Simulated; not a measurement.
BeMe(OMe) (C₂H₆BeO), relaxed as a singlet with RKS r2SCAN-D4/def2-TZVP, starting from the GFN2-xTB geometry. Force threshold 0.02 eV/Å.

Start:

```xyz
10

Be   -0.153   -0.309    0.394
C    -0.650   -1.325    1.707
H    -1.729   -1.406    1.815
H    -0.295   -0.988    2.678
H    -0.299   -2.351    1.622
O     0.243    0.496   -0.642
C     0.638    1.303   -1.678
H    -0.214    1.873   -2.064
H     1.053    0.700   -2.493
H     1.406    2.007   -1.338
```

| step | energy (eV) | largest force component (eV/Å) | SCF passes |
| --- | --- | --- | --- |
| 1 | -4620.6727 | 1.309 | 17 |
| 2 | -4620.7093 | 0.488 | 21 |
| 3 | -4620.7125 | 0.042 | 22 |
| 4 | -4620.7125 | 0.017 | 23 |

Force components are those of the run's own axes.

End:

```xyz
10

Be   -0.164   -0.333    0.427
C    -0.649   -1.324    1.705
H    -1.738   -1.384    1.788
H    -0.278   -0.961    2.669
H    -0.283   -2.349    1.592
O     0.236    0.482   -0.624
C     0.635    1.296   -1.669
H    -0.213    1.869   -2.061
H     1.052    0.700   -2.489
H     1.402    2.005   -1.339
```

By distances, no bond broke or formed. The bond that changes most is Be1–C2, from 1.73 to 1.69 Å (atoms count from 1).

No frequencies were taken in this run, so the end may be a saddle point.

Hardware: 4 threads of Arm Neoverse V1 on a shared host. Wall time 7.5 s.
